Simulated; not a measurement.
Values are calculated unless marked as measured or tabulated.
Ar2+, configuration [Ne] 3s2 3p3.75 4s0.25 (fractional occupations, a model configuration).

Code: a radial shooting solver on a logarithmic mesh with Libxc functionals. Model: Dirac Kohn-Sham, BLYP, spin-unpolarised, spherical densities, point nucleus; open shells are shared between the two j in proportion to 2j + 1.

Energy parts (eV):
part                      energy
total                 -14356.808
kinetic                14446.024
electron-nucleus      -33790.414
Hartree                 5806.108
exchange-correlation    -818.527

Orbitals (lengths in bohr, moments of r in powers of bohr; r(max) is where P^2 peaks; r(90%) holds 90 % of the orbital's charge):
[
 {"orbital": "1s1/2", "occ.": "2", "eigenvalue (eV)": "-3154.855", "r(90%)": "0.153", "<r^2>": "0.009886", "r(max)": "0.05605", "<r>": "0.08572"},
 {"orbital": "2s1/2", "occ.": "2", "eigenvalue (eV)": "-329.0542", "r(90%)": "0.646", "<r^2>": "0.2033", "r(max)": "0.3385", "<r>": "0.4138"},
 {"orbital": "2p1/2", "occ.": "2", "eigenvalue (eV)": "-263.7775", "r(90%)": "0.621", "<r^2>": "0.1744", "r(max)": "0.2790", "<r>": "0.3745"},
 {"orbital": "2p3/2", "occ.": "4", "eigenvalue (eV)": "-261.5318", "r(90%)": "0.624", "<r^2>": "0.1765", "r(max)": "0.2809", "<r>": "0.3769"},
 {"orbital": "3s1/2", "occ.": "2", "eigenvalue (eV)": "-51.9502", "r(90%)": "1.97", "<r^2>": "2.007", "r(max)": "1.143", "<r>": "1.321"},
 {"orbital": "3p1/2", "occ.": "1.25", "eigenvalue (eV)": "-36.9114", "r(90%)": "2.22", "<r^2>": "2.463", "r(max)": "1.215", "<r>": "1.450"},
 {"orbital": "3p3/2", "occ.": "2.5", "eigenvalue (eV)": "-36.6806", "r(90%)": "2.23", "<r^2>": "2.485", "r(max)": "1.221", "<r>": "1.457"},
 {"orbital": "4s1/2", "occ.": "0.25", "eigenvalue (eV)": "-14.2064", "r(90%)": "5.07", "<r^2>": "13.84", "r(max)": "3.184", "<r>": "3.506"}
]

The highest occupied level is 4s1/2 at -14.206 eV. Summed over all electrons, <r^2> = 18.25 bohr^2, which gives a Langevin (diamagnetic) susceptibility term of -14.5 x 10^-6 cm^3/mol.

The run behind this took 0.07 s of wall time on one thread (processor not recorded).
